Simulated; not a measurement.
C2H7InSn, SMILES `[CH3][SnH]1[CH2][InH]1`. Charge 0, multiplicity 1. Sn, In: def2 effective core potential.

Z-matrix (Å, degrees):
```
C
Sn 1 2.153
H 1 1.091 2 109.0
H 1 1.090 2 110.3 3 -120.1
H 1 1.090 2 109.6 3 119.7
C 2 2.221 1 111.3 3 -68.9
In 2 2.719 1 128.7 3 -125.2
H 2 1.721 1 109.0 3 53.5
H 6 1.093 2 114.3 1 -12.8
H 6 1.090 2 120.0 1 121.1
H 7 1.708 2 158.8 1 -97.5
```

Task: What are the harmonic wavenumbers in cm⁻¹ at PBE0-D4/def2-TZVP (finite differences of forces, unscaled)? (An estimate is asked.)

Result: The calculation gave: 52, 78, 89, 171, 211, 302, 375, 441, 488, 519, 522, 578, 731, 774, 785, 816, 1207, 1340, 1448, 1452, 1815, 1861, 3064, 3073, 3158, 3161, 3168.

Task: Is this a minimum?

Result: Yes, all 27 modes are real.

Task: Give the ideal-gas thermochemistry at 298.15 K and 1 bar (rigid rotor, harmonic oscillator; point group C1, symmetry number 1).

Result: Zero-point energy 189.5 kJ/mol; H(298) − E = 214.5 kJ/mol; entropy 397.1 J/(mol·K), of which translation 178.4, rotation 120.3, vibration 98.4; G(298) − E = 96.1 kJ/mol. Modes under 100 cm⁻¹ are hindered rotations or soft bends, so the harmonic entropy is rough.

Task: And at 400, 500, 600, 800 and 1000 K?

Result: 
```csv
T (K),H − E (kJ/mol),S (J/mol/K),G − E (kJ/mol)
400,228.4,437.0,53.6
500,243.7,471.2,8.1
600,260.3,501.4,-40.5
800,296.7,553.6,-146.2
1000,336.2,597.7,-261.4
```

Task: Rotational constants (cm⁻¹)?

Result: 0.1962, 0.02807, 0.02776.

Wall-clock times of runs on this molecule (11 atoms): PBE0-D4/def2-TZVP relaxation, 92 s; PBE0-D4/def2-TZVP vibrational analysis, 2.5 min. They ran on 4 threads of Intel Xeon Platinum 8488C. The hosts were shared with other jobs. The program was a development build.
